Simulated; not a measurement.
Ce IV, 55 electrons, occupied as [Kr] 4d10 4f1 5s1 5p6 6s1 (not the ground configuration). All-electron calculation, scalar-relativistic Kohn-Sham, BLYP, spin-polarised, spherical densities, point nucleus; open shells are filled with parallel spins first (spin-orbit coupling, left out, can overturn this in heavy ions). Program: a radial shooting solver on a logarithmic mesh with Libxc functionals.

Local quantities along the radius. ELF = 1/(1 + alpha^2) is the electron localisation function; alpha = (tau - tau_W)/tau_unif compares the Pauli kinetic energy density with that of the uniform gas (summed over spins). tau is taken from the large components.

r (bohr),ELF,alpha
0.00116,0.999,0.02395
0.00135,0.999,0.02422
0.001559,0.999,0.02467
0.001815,0.999,0.02536
0.002113,0.999,0.02633
0.002441,0.999,0.02756
0.002841,0.999,0.02926
0.003281,0.999,0.03136
0.00382,0.999,0.03424
0.004412,0.999,0.03779
0.005136,0.998,0.04273
0.005979,0.998,0.04937
0.006905,0.997,0.05789
0.008039,0.995,0.07034
0.009284,0.992,0.08703
0.01081,0.987,0.1126
0.01258,0.978,0.1512
0.01453,0.959,0.2073
0.01692,0.918,0.2997
0.01954,0.840,0.4368
0.02274,0.699,0.6563
0.02648,0.521,0.9582
0.03058,0.386,1.262
0.0356,0.324,1.444
0.04111,0.350,1.364
0.04786,0.456,1.091
0.05527,0.593,0.8283
0.06434,0.705,0.6474
0.07491,0.747,0.5814
0.08651,0.716,0.6296
0.1007,0.594,0.8266
0.1163,0.430,1.152
0.1354,0.333,1.414
0.1576,0.387,1.258
0.182,0.548,0.9074
0.2119,0.703,0.6504
0.2448,0.757,0.5660
0.2849,0.697,0.6587
0.3291,0.469,1.064
0.3831,0.222,1.870
0.446,0.251,1.727
0.515,0.526,0.9498
0.5996,0.735,0.6006
0.6925,0.753,0.5725
0.8061,0.638,0.7532
0.9385,0.413,1.193
1.084,0.274,1.628
1.262,0.327,1.434
1.457,0.522,0.9562
1.696,0.651,0.7325
1.975,0.581,0.8488
2.281,0.371,1.301
2.655,0.225,1.857
3.066,0.285,1.582
3.57,0.588,0.8371
4.123,0.855,0.4111
4.799,0.957,0.2120
5.587,0.984,0.1276
6.453,0.991,0.09290
7.512,0.993,0.08123
8.675,0.992,0.09073

On this mesh the ELF has minima near r = 0.036, 0.14, 0.38, 1.1, 2.7 bohr, which separate the shells, and maxima near 0.075 (0.75), 0.24 (0.76), 0.69 (0.75), 1.7 (0.65).

Self-consistent cycle (total energy in hartree, residual of the potential): 1: -8853.555149, 9e+00; 2: -8857.157370, 5e+00; 3: -8858.276069, 5e-01; 4: -8858.278297, 2e-01; 5: -8858.281354, 5e-02; 6: -8858.283065, 3e-03; 7: -8858.283072, 6e-04; 8: -8858.283070, 2e-04; 9: -8858.283069, 9e-06; 10: -8858.283069, 4e-06; 11: -8858.283069, 3e-06; 12: -8858.283069, 9e-08; 13: -8858.283069, 9e-09.

Run time: the calculation behind this took 0.24 s (wall time) on one thread (processor not recorded).
